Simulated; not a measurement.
Start from `[AlH2][CH]1O[SiH2]1` and change one atom or group to get `ClC1O[SiH2]1`.

PBE0-D4/def2-TZVP geometries, multiplicity 1.

| property | `[AlH2][CH]1O[SiH2]1` |
| --- | --- |
| HOMO–LUMO gap (PBE0/def2-TZVPP) / eV | 5.86 |
| HOMO energy (B3LYP/def2-TZVPP) / eV | -7.04 |
| LUMO energy (B3LYP/def2-TZVPP) / eV | -1.62 |
| size of the dipole moment (PBE/def2-TZVPP) / D | 1.57 |
| LUMO energy (PBE/def2-TZVPP) / eV | -2.19 |
| HOMO–LUMO gap (PBE/def2-TZVPP) / eV | 3.83 |

(1) Give the same properties after the change, and the shifts. (An estimate is asked.)

Answers

(1) The calculation gave: 
| property | `ClC1O[SiH2]1` | shift |
| --- | --- | --- |
| HOMO–LUMO gap (PBE0/def2-TZVPP) / eV | 6.49 | 0.63 |
| HOMO energy (B3LYP/def2-TZVPP) / eV | -7.30 | -0.26 |
| LUMO energy (B3LYP/def2-TZVPP) / eV | -1.26 | 0.36 |
| size of the dipole moment (PBE/def2-TZVPP) / D | 2.43 | 0.86 |
| LUMO energy (PBE/def2-TZVPP) / eV | -1.86 | 0.33 |
| HOMO–LUMO gap (PBE/def2-TZVPP) / eV | 4.41 | 0.58 |

With PBE0 the HOMO falls by 0.24 eV and the LUMO rises by 0.38 eV, so the gap widens by about 0.62 eV. PBE moves the HOMO by -0.26 eV and ωB97M-V by -0.24 eV. The zero-point energy changes by -30.5 kJ/mol with -6 modes. Dipoles are sizes alone; their direction can turn.

B3LYP here is the variant with VWN-RPA as its local correlation; programs differ in this.

Positive LUMOs are unbound, so they and the gaps depend on the basis.

Wall-clock times of runs on species here (7 to 9 atoms): PBE0-D4/def2-TZVPP single point (2 runs), 2.3 to 3.8 s each; B97M-V/def2-TZVPP single point (2 runs), 6.5 to 13 s each; PBE0-D4/def2-TZVP relaxation (2 runs), 25 to 43 s each; PBE0-D4/def2-TZVP vibrational analysis (2 runs), 76 s to 2.5 min each. They ran on 2 threads of AMD EPYC 7B13 or Arm Neoverse V1. The hosts were shared, so the times are rough. The program was a development build.
